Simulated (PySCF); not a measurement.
# Magnetisability: `C[N+]#[C-]->[Ni](<-[C-]#[O+])(<-[C-]#[O+])<-[C-]#[O+]`, C$_{5}$H$_{3}$NNiO$_{3}$

Geometry:
```tsv
atom	x (Å)	y (Å)	z (Å)
Ni1	0.000	0.009	-1.480
C2	0.010	0.002	0.408
N3	0.008	-0.009	1.568
C4	0.005	-0.020	2.958
H5	-1.025	0.001	3.317
H6	0.540	0.856	3.328
H7	0.498	-0.926	3.313
C8	1.704	0.003	-2.055
O9	2.771	0.001	-2.448
C10	-0.844	1.495	-2.041
O11	-1.362	2.429	-2.430
C12	-0.873	-1.462	-2.032
O13	-1.432	-2.379	-2.405
```

The calculation used GIAO BP86/def2-SVP (def2-TZVP on Ni) magnetisability, rotational g tensor and spin-rotation constants, non-relativistic, gas phase in PySCF. Geometry: GFN2-xTB.

(1) What are the magnetisability and the molar susceptibility?

(2) Split it along the inertial axes a, b, c into diamagnetic and paramagnetic parts about the centre of mass, with the quadrupole moment.

(3) And the rotational g tensor?

Answers

(1) Isotropic -1361 × 10⁻³⁰ J/T², or -81.9 × 10⁻⁶ cm³/mol; principal values -1416, -1335, -1331 × 10⁻³⁰ J/T², anisotropy 83 × 10⁻³⁰ J/T² (root of half the summed squared differences of the principal values). The susceptibility is in cgs units.

(2) 
```
axis  χ (10⁻⁶ cm³/mol)  diamagnetic (10⁻⁶ cm³/mol)  paramagnetic (10⁻⁶ cm³/mol)  summed x² of all electrons (Å²)  quadrupole Θ (D Å)
   a             -85.3                     -1138.8                       1053.6                            292.5              +23.06
   b             -80.4                     -1806.2                       1725.8                            135.2              -11.60
   c             -80.1                     -1814.3                       1734.1                            133.3              -11.46
```
Anisotropies 2χaa − χbb − χcc = -10.0 and 2χbb − χaa − χcc = +4.7 × 10⁻⁶ cm³/mol. Θ is traceless in Buckingham's convention.

(3) 
| axis | rotational constant (GHz) | g | nuclear part | electronic part |
| --- | --- | --- | --- | --- |
| a | 1.0566 | -0.0159 | 0.5071 | -0.5230 |
| b | 0.6775 | -0.0052 | 0.5440 | -0.5493 |
| c | 0.6741 | -0.0053 | 0.5438 | -0.5492 |

Asymmetric top; isotopes 12C, 1H, 14N, 58Ni, 16O; no vibrational averaging.

Time and hardware: the PySCF run behind this (13 atoms in its input) took 3.2 min (wall time) on one thread of Intel Xeon Platinum 8175M, with a peak memory of 1.1 GiB. The host was shared with other jobs, which can slow a run.
